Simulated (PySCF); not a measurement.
C₃H₃, doublet, at a GFN2-xTB geometry, with bond 4-3 at 1.3 times its length.

The PySCF input:
```python
from pyscf import gto, scf

mol = gto.M(
    atom='''
C     0.00175930   -0.00079138    0.33446282
C     0.00804284   -0.00361788    1.52903105
C    -0.00590540    0.00265640   -1.12268107
H     0.05372985    1.33848990   -1.58647743
H     0.85747672   -0.55120368   -1.48748952
H    -0.92082503   -0.46849982   -1.47793980
''',
    basis='3-21g',
    spin=1,
    verbose=4,
)

mf = scf.UHF(mol)
mf.kernel()
```

Problem. What does this run give for the number of basis functions, dipole moment, Mulliken (on the basis functions themselves) charges in atom order, nuclear repulsion energy?

Solution. 
| Quantity | Result |
|---|---|
| number of basis functions | 33 |
| dipole moment | 3.81 D |
| Mulliken (on the basis functions themselves) charges in atom order | C1 -0.11, C2 -0.05, C3 -0.56, H4 0.18, H5 0.27, H6 0.27 |
| nuclear repulsion energy | 52.4235 Eh |

The dipole moment and charges belong to the state on which the SCF converged, which is not the lowest UHF solution: the run passed through -114.48555 Eh on its way and ended higher, at -114.48552 Eh. The ground state's dipole moment and charges can differ.
